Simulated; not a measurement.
Input (wB97X-V/def2-TZVP):

Input:
```yaml
crystal:
  periodic: [false, false, false]
  atoms:
    - {symbol: Y, position_ang: [-0.00000000, -0.00000000, -1.60697486]}
    - {symbol: I, position_ang: [0.00000000, 0.00000000, 1.18249094]}
basis:
  gaussian:
    orbitals: def2-TZVP
hamiltonian:
  xc: {name: wB97X-V}
relax: {f_tol: 0.003, max_steps: 100}
```

End of the output:

```
the calculation of the forces begins
reference -9143.05037358 eV, -336.0009038468 hartree; 18, 18 occupied and 72, 72 virtual orbitals, 756 factors
relax step   3: F+E_penalty+E_count = -9143.05037508 eV  Δ(F+E_penalty+E_count) = -3.767e-5 eV  max|allowed force component| = 5.127e-4 eV/Å  Δτ_max = 0.0015 Å  (46 SCF iters, accepted)
integrals: 0.05 GiB planned
756 factors; their error is unknown
integrals: 0.08 GiB planned
216 factors; integrals over basis functions are off by at most 1.5e-5 eV
mean field: 0.38 GiB planned
mean field -9143.05037508 eV, -336.0009039021 hartree, gradient 1.7e-5 eV, S^2 0.000000; 1 other end points of the search recorded, 0 dependent functions left out
the calculation of the forces begins
reference -9143.05037358 eV, -336.0009038468 hartree; 18, 18 occupied and 72, 72 virtual orbitals, 756 factors
Total energy: -9143.05037358 eV, -336.0009038468 hartree
Atom 0 at     0.000000     0.000000    -1.601395 Å, force     0.000000     0.000000     0.000513 eV/Å
Atom 1 at    -0.000000    -0.000000     1.176911 Å, force    -0.000000    -0.000000    -0.000513 eV/Å
Dipole moment:    -0.000000     0.000000    -0.637684 e Å
```
